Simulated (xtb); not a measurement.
C₂H₁₀Al₂O₂, singlet, at a GFN2-xTB geometry (such geometries of metal compounds can be far from the true shape); GFN1-xTB in xtb.

xtb was given this input:
```
$ xtb mol.xyz --gfn 1 --json

# file mol.xyz
16

Al     1.35190151    -0.25392784    -0.03063847
Al    -1.35190151     0.25392784     0.03063847
O      0.22572182     1.19536812     0.05275813
C      0.48928968     2.57965935     0.20967542
H      1.43332411     2.71371721     0.74141478
H      0.55802806     3.06333856    -0.76596406
H     -0.31761012     3.04259541     0.78109662
H      2.08651786    -0.40790565     1.31800846
H      2.03257327    -0.36578378    -1.41136041
O     -0.22572182    -1.19536812    -0.05275813
C     -0.48928968    -2.57965935    -0.20967542
H     -1.43332411    -2.71371721    -0.74141478
H      0.31761012    -3.04259541    -0.78109662
H     -0.55802806    -3.06333856     0.76596406
H     -2.03257327     0.36578378     1.41136041
H     -2.08651786     0.40790565    -1.31800846
```

Output, abridged:

```
   ID    Z sym.   atoms
    1   13 Al     1, 2
    2    8 O      3, 10
    3    6 C      4, 11
    4    1 H      5-9, 12-16

           -------------------------------------------------
          |                Calculation Setup                |
           -------------------------------------------------

           -------------------------------------------------
          |                 G F N 1 - x T B                 |
           -------------------------------------------------

          ...................................................
          :                      SETUP                      :
          :.................................................:
          :  # basis functions                  56          :
          :  # atomic orbitals                  54          :
          :  # shells                           34          :
          :  # electrons                        36          :
          :  # halogen bonds                     0          :
          :  max. iterations                   250          :
          :  Hamiltonian                  GFN1-xTB          :
          :  restarted?                      false          :
          :  GBSA solvation                  false          :
          :  PC potential                    false          :
          :  electronic temp.          300.0000000     K    :
          :  accuracy                    1.0000000          :
          :  -> integral cutoff          0.2500000E+02      :
          :  -> integral neglect         0.1000000E-07      :
          :  -> SCF convergence          0.1000000E-05 Eh   :
          :  -> wf. convergence          0.2000000E-04 e    :
          :  Broyden damping             0.4000000          :
          :  net charge                          0          :
          :  unpaired electrons                  0          :
          ...................................................

 iter      E             dE          RMSdq      gap      omega  full diag
   1    -21.8175684 -0.218176E+02  0.670E+00    7.91       0.0  T
   2    -21.8949462 -0.773779E-01  0.377E+00    7.43       1.0  T
   3    -21.8974585 -0.251227E-02  0.106E+00    6.95       1.0  T
   4    -21.8990674 -0.160893E-02  0.183E-01    7.10       1.0  T
   5    -21.8993589 -0.291457E-03  0.243E-02    7.05       1.0  T
   6    -21.8993631 -0.418601E-05  0.997E-03    7.07       2.5  T
   7    -21.8993637 -0.595771E-06  0.326E-03    7.07       7.7  T
   8    -21.8993638 -0.932348E-07  0.158E-04    7.07     158.4  T
   9    -21.8993638 -0.189409E-09  0.194E-05    7.07    1288.6  T

   *** convergence criteria satisfied after 9 iterations ***

         :::::::::::::::::::::::::::::::::::::::::::::::::::::
         ::                     SUMMARY                     ::
         :::::::::::::::::::::::::::::::::::::::::::::::::::::
         :: total energy             -21.756928285403 Eh    ::
         :: gradient norm              0.028809034809 Eh/a0 ::
         :: HOMO-LUMO gap              7.071694934107 eV    ::
         ::.................................................::
         :: SCC energy               -21.899363779013 Eh    ::
         :: -> electrostatic           0.085546847833 Eh    ::
         :: repulsion energy           0.148253274253 Eh    ::
         :: dispersion energy         -0.005817780643 Eh    ::
         :: halogen bond corr.         0.000000000000 Eh    ::
         :: add. restraining           0.000000000000 Eh    ::
         :: total charge              -0.000000000000 e     ::
         :::::::::::::::::::::::::::::::::::::::::::::::::::::

           -------------------------------------------------
          |                Property Printout                |
           -------------------------------------------------

    * Orbital Energies and Occupations

         #    Occupation            Energy/Eh            Energy/eV
      -------------------------------------------------------------
[...]
        18        2.0000           -0.4040704             -10.9953 (HOMO)
        19                         -0.1441904              -3.9236 (LUMO)
        20                         -0.1364497              -3.7130
        21                         -0.1202834              -3.2731
        22                         -0.1199176              -3.2631
        23                         -0.1093130              -2.9746
        24                         -0.1080347              -2.9398
        25                         -0.0747371              -2.0337
        26                         -0.0692570              -1.8846
        27                         -0.0676272              -1.8402
        28                         -0.0354592              -0.9649
        29                         -0.0235524              -0.6409
       ...                                ...                  ...
        54                          1.5570392              42.3692
      -------------------------------------------------------------
                  HL-Gap            0.2598800 Eh            7.0717 eV
             Fermi-level           -0.2741304 Eh           -7.4595 eV

  Mulliken/CM5 charges         n(s)   n(p)   n(d)
     1Al    0.50444  0.34701   1.054  1.198  0.243
     2Al    0.50444  0.34701   1.054  1.198  0.243
     3O    -0.47603 -0.55519   1.631  4.846  0.000
     4C     0.18042  0.06411   0.970  2.850  0.000
     5H     0.02151  0.08235   0.978  0.000  0.000
     6H     0.01885  0.07867   0.981  0.000  0.000
     7H     0.02151  0.08235   0.978  0.000  0.000
     8H    -0.13535 -0.04965   1.135  0.000  0.000
     9H    -0.13535 -0.04965   1.135  0.000  0.000
    10O    -0.47603 -0.55519   1.631  4.846  0.000
    11C     0.18042  0.06411   0.970  2.850  0.000
    12H     0.02151  0.08235   0.978  0.000  0.000
    13H     0.02151  0.08235   0.978  0.000  0.000
    14H     0.01885  0.07867   0.981  0.000  0.000
    15H    -0.13535 -0.04965   1.135  0.000  0.000
    16H    -0.13535 -0.04965   1.135  0.000  0.000

Wiberg/Mayer (AO) data.
largest (>0.10) Wiberg bond orders for each atom

 ---------------------------------------------------------------------------
     #   Z sym  total        # sym  WBO       # sym  WBO       # sym  WBO
 ---------------------------------------------------------------------------
     1  13 Al   3.142 --     9 H    0.879     8 H    0.879    10 O    0.601
                             3 O    0.601
     2  13 Al   3.142 --    15 H    0.879    16 H    0.879     3 O    0.601
                            10 O    0.601
     3   8 O    2.257 --     4 C    0.951     2 Al   0.601     1 Al   0.601
     4   6 C    3.936 --     6 H    0.983     5 H    0.976     7 H    0.976
                             3 O    0.951
     5   1 H    1.008 --     4 C    0.976
     6   1 H    1.011 --     4 C    0.983
     7   1 H    1.008 --     4 C    0.976
     8   1 H    0.985 --     1 Al   0.879
     9   1 H    0.985 --     1 Al   0.879
    10   8 O    2.257 --    11 C    0.951     1 Al   0.601     2 Al   0.601
    11   6 C    3.936 --    14 H    0.983    12 H    0.976    13 H    0.976
                            10 O    0.951
    12   1 H    1.008 --    11 C    0.976
    13   1 H    1.008 --    11 C    0.976
    14   1 H    1.011 --    11 C    0.983
    15   1 H    0.985 --     2 Al   0.879
    16   1 H    0.985 --     2 Al   0.879
 ---------------------------------------------------------------------------

Topologies differ in total number of bonds
Writing topology from bond orders to xtbtopo.mol

 dipole moment from electron density (au)
     X       Y       Z
  -0.0000   0.0000  -0.0000  total (Debye):    0.000

           -------------------------------------------------
          | TOTAL ENERGY              -21.756928285403 Eh   |
          | GRADIENT NORM               0.028809034809 Eh/α |
          | HOMO-LUMO GAP               7.071694934107 eV   |
           -------------------------------------------------

normal termination of xtb
```
